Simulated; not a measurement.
The numbers below are computed, except where a source is named.
Neutral actinium, 89 electrons, occupied as [Rn] 6d1 7s2 (the NIST ground configuration). Level of theory: Dirac Kohn-Sham, B86b exchange with PBE correlation, spin-unpolarised, spherical densities, finite nucleus; open shells are shared between the two j in proportion to 2j + 1; Fermi nuclear charge, rms radius 5.6697 fm (a radial shooting solver on a logarithmic mesh with Libxc functionals).

Normalised radial functions P(r) = r R(r) (large component), r in bohr:

r	6p3/2	7s1/2
0.000662	0.0005	0.0145
0.0009117	0.0008	0.0180
0.001256	0.0015	0.0221
0.001743	0.0028	0.0269
0.0024	0.0049	0.0318
0.003305	0.0086	0.0363
0.004552	0.0149	0.0395
0.006268	0.0253	0.0397
0.008633	0.0414	0.0346
0.01198	0.0657	0.0213
0.0165	0.0964	-0.0008
0.02273	0.1284	-0.0295
0.0313	0.1463	-0.0547
0.0431	0.1236	-0.0581
0.05936	0.0359	-0.0225
0.08174	-0.1031	0.0437
0.1135	-0.2008	0.0855
0.1563	-0.1158	0.0323
0.2152	0.1403	-0.0844
0.2963	0.2856	-0.1058
0.4081	0.0476	0.0463
0.562	-0.3544	0.1729
0.7802	-0.3517	0.0354
1.074	0.1848	-0.2195
1.48	0.7209	-0.2315
2.038	0.7934	0.0799
2.806	0.4928	0.4335
3.864	0.1874	0.5555
5.364	0.0395	0.4130
7.387	0.0042	0.1886
10.17	0.0002	0.0508
14.01	0.0000	0.0071

6p3/2: eigenvalue -18.388 eV, 4 radial nodes at r = 0.0649, 0.183, 0.423, 0.979 bohr, <r> = 2.05 bohr, 90 % of the charge inside 2.97 bohr. 7s1/2: eigenvalue -3.960 eV, 6 radial nodes at r = 0.0163, 0.0667, 0.171, 0.378, 0.814, 1.91 bohr, <r> = 4.34 bohr, 90 % of the charge inside 6.32 bohr.

The calculation behind this took 0.26 s on one thread (processor not recorded).
